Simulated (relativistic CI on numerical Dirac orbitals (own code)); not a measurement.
Method of calculation: Dirac-Coulomb-Breit CI, orbitals from a KLI potential per configuration, model QED (radiative potential, 1s self-energy scaled to tabulated hydrogen-like ionisation energies), valence Slater integrals scaled by 0.85, P86 correlation estimate, and configurations built on the next ion tied to the tabulated ionisation energy (semi-empirical) (own radial code, finite nucleus).

CI space (outside the closed core [Xe] 4f14 5d10): 6s²6p⁵, 6s²6p⁴6d, 6s²6p⁴7s, 6s²6p⁴7p, 6s²6p⁴7d, 6s²6p⁴8s, 6s²6p⁴6f, 6s²6p⁴7f, 6s6p⁶, 6s²6p³6d², 6s²6p³5f², 6s6p⁵6d, 6s²6p⁴5f, 6s²6p⁴8p, 6s²6p³6f², 6s²6p⁴5g, 6s²6p⁴8d, 6s6p⁵6f, 6s²6p⁴8f, 6s²6p³5f6d, 6s²6p³6d6f, 6p⁵6d², 6s²6p³6d7s, 6s²6p³7s². Levels of other configurations are missing.

Configurations that consist of the next ion and one excited electron were tied to the tabulated ionisation energy; Rydberg ones are usually within 1,000 to 3,000 cm⁻¹ and the lowest ones within about 6,000 (9,000 in d shells), while levels on excited terms of the next ion carry the error of that term, and the other configurations can be misplaced by 10,000 cm⁻¹ or more. Rates follow the energies as ν³ (E1, M1) or ν⁵ (E2), so rates, branching and lifetimes can be off by large factors. The fine structure of a lone outer electron comes out too small, for d and f at times inverted, and misplaced configurations move strength between like terms.

Outline of the computed level scheme of Fr III. Lowest level of each configuration: 6s²6p⁵ ²P°3/2 at 0.0000 eV; 6s²6p⁴6d ⁴D3/2 at 16.9431 eV; 6s²6p⁴7s ⁴P5/2 at 17.2578 eV; 6s6p⁶ ²S1/2 at 20.2965 eV; 6s²6p⁴7p ⁴P°3/2 at 20.5227 eV; 6s²6p⁴5f ⁴F°7/2 at 22.2160 eV.

Some strong electric-dipole decays among the lowest 45 levels: 6s²6p⁴6d ²D5/2 → 6s²6p⁵ ²P°3/2 (1.0e+10 s⁻¹); 6s²6p⁴6d ²D3/2 → 6s²6p⁵ ²P°3/2 (9.3e+09 s⁻¹); 6s²6p⁴6d ²D3/2 → 6s²6p⁵ ²P°3/2 (6.3e+09 s⁻¹); 6s²6p⁴7s ²D5/2 → 6s²6p⁵ ²P°3/2 (4.2e+09 s⁻¹); 6s²6p⁴6d ²D5/2 → 6s²6p⁵ ²P°3/2 (3.4e+09 s⁻¹); 6s²6p⁴7s ²P1/2 → 6s²6p⁵ ²P°3/2 (2.8e+09 s⁻¹); 6s²6p⁴6d ²F5/2 → 6s²6p⁵ ²P°3/2 (2.1e+09 s⁻¹); 6s²6p⁴7s ²P1/2 → 6s²6p⁵ ²P°1/2 (2.0e+09 s⁻¹).

Rates of lines that live on the mixing of spin multiplicities can be off by large factors.

LS names give the leading component of a level, which can be under half, so a name can repeat, a term be missing and a line seem to break the LS rules.

Run time: the run behind this took 8 s of wall time on one thread (processor not recorded).
